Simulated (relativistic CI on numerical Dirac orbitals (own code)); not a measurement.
## Inner-shell lines of Ra67+

Calculated at this level of theory: Dirac-Coulomb-Breit CI, orbitals from a KLI potential per configuration, QED by a radiative potential, unscaled Slater integrals (own radial code, finite nucleus).

CI space (outside the closed core 1s2 2s2 3s2 3p6): 2p⁶3d³, 2p⁵3d⁴, 2p⁵3d³4s. Levels of other configurations are missing.

The table holds the strongest lines. The upper levels have an inner-shell vacancy. Auger decay, open to those above the ionisation limit, is not computed, and radiative decays to configurations outside the model are missing too. Absolute energies can be off by a few tenths of a per cent, so close lines can change order. LS names give the leading component, which can be well under half, for lower levels too. Brackets number the levels in order of energy.

```csv
λ (Å),Upper,Lower,A (s⁻¹),gA (s⁻¹)
0.970081,2p⁵3d⁴ ²H°9/2 [61],2p⁶3d³ ²G7/2 [5],1.35e+15,1.35e+16
0.969118,2p⁵3d⁴ ⁴F°9/2 [131],2p⁶3d³ ²G9/2 [17],3.13e+15,3.13e+16
0.969014,2p⁵3d⁴ ²F°5/2 [125],2p⁶3d³ ²D3/2 [16],3.00e+15,1.80e+16
0.96893,2p⁵3d⁴ ²G°9/2 [116],2p⁶3d³ ²F7/2 [14],1.58e+15,1.58e+16
0.968826,2p⁵3d⁴ ²D°3/2 [126],2p⁶3d³ ²D3/2 [16],3.70e+15,1.48e+16
0.968675,2p⁵3d⁴ ²D°5/2 [134],2p⁶3d³ ²D5/2 [19],3.15e+15,1.89e+16
0.968672,2p⁵3d⁴ ²F°5/2 [34],2p⁶3d³ ²D3/2 [1],4.66e+15,2.80e+16
0.968652,2p⁵3d⁴ ²F°7/2 [118],2p⁶3d³ ²F7/2 [14],1.94e+15,1.55e+16
0.968509,2p⁵3d⁴ ²H°11/2 [111],2p⁶3d³ ²H11/2 [11],4.19e+15,5.03e+16
0.968285,2p⁵3d⁴ ²G°7/2 [71],2p⁶3d³ ²H9/2 [4],2.47e+15,1.97e+16
0.968254,2p⁵3d⁴ ²D°3/2 [35],2p⁶3d³ ²D3/2 [1],5.06e+15,2.02e+16
0.968245,2p⁵3d⁴ ²G°7/2 [73],2p⁶3d³ ²G7/2 [5],4.26e+15,3.40e+16
0.968229,2p⁵3d⁴ ²H°9/2 [108],2p⁶3d³ ⁴F9/2 [9],4.09e+15,4.09e+16
0.968143,2p⁵3d⁴ ²D°5/2 [82],2p⁶3d³ ²D5/2 [7],5.20e+15,3.12e+16
0.96812,2p⁵3d⁴ ²F°5/2 [75],2p⁶3d³ ²G7/2 [5],3.57e+15,2.14e+16
0.967998,2p⁵3d⁴ ²H°9/2 [76],2p⁶3d³ ²H9/2 [4],4.82e+15,4.82e+16
0.967946,2p⁵3d⁴ ⁴D°5/2 [106],2p⁶3d³ ⁴F7/2 [8],3.33e+15,2.00e+16
0.967822,2p⁵3d⁴ ⁴P°5/2 [117],2p⁶3d³ ⁴P5/2 [13],3.36e+15,2.02e+16
0.967806,2p⁵3d⁴ ²P°3/2 [136],2p⁶3d³ ²D5/2 [19],4.04e+15,1.62e+16
0.967589,2p⁵3d⁴ ⁴G°5/2 [70],2p⁶3d³ ⁴F5/2 [2],3.13e+15,1.88e+16
0.967535,2p⁵3d⁴ ²G°7/2 [112],2p⁶3d³ ⁴F9/2 [9],2.46e+15,1.97e+16
0.96748,2p⁵3d⁴ ²P°3/2 [84],2p⁶3d³ ²D5/2 [7],3.84e+15,1.53e+16
0.967459,2p⁵3d⁴ ²F°7/2 [79],2p⁶3d³ ²H9/2 [4],1.71e+15,1.36e+16
0.967358,2p⁵3d⁴ ²D°5/2 [124],2p⁶3d³ ²F7/2 [14],3.78e+15,2.27e+16
0.96715,2p⁵3d⁴ ²G°9/2 [121],2p⁶3d³ ²H11/2 [11],4.95e+15,4.95e+16
0.966884,2p⁵3d⁴ ²F°7/2 [133],2p⁶3d³ ²G9/2 [17],5.21e+15,4.17e+16
0.96681,2p⁵3d⁴ ²F°7/2 [118],2p⁶3d³ ⁴F9/2 [9],1.74e+15,1.39e+16
0.791025,2p⁵3d⁴ ²D°5/2 [182],2p⁶3d³ ²D5/2 [7],2.35e+15,1.41e+16
0.790224,2p⁵3d³4s ²H°11/2 [235],2p⁶3d³ ²H11/2 [11],1.47e+15,1.76e+16
0.789937,2p⁵3d³4s ²G°9/2 [300],2p⁶3d³ ²G9/2 [17],1.54e+15,1.54e+16
0.789825,2p⁵3d⁴ ²H°11/2 [244],2p⁶3d³ ²H11/2 [11],2.02e+15,2.43e+16
0.789546,2p⁵3d⁴ ²F°7/2 [180],2p⁶3d³ ²H9/2 [4],3.10e+15,2.48e+16
0.789492,2p⁵3d⁴ ²H°11/2 [305],2p⁶3d³ ²G9/2 [17],2.66e+15,3.20e+16
0.789419,2p⁵3d⁴ ²F°7/2 [306],2p⁶3d³ ²G9/2 [17],1.97e+15,1.57e+16
0.788917,2p⁵3d⁴ ²G°9/2 [257],2p⁶3d³ ²H11/2 [11],1.83e+15,1.83e+16
```

The calculation behind this took 0.39 s (wall time) on one thread (processor not recorded).
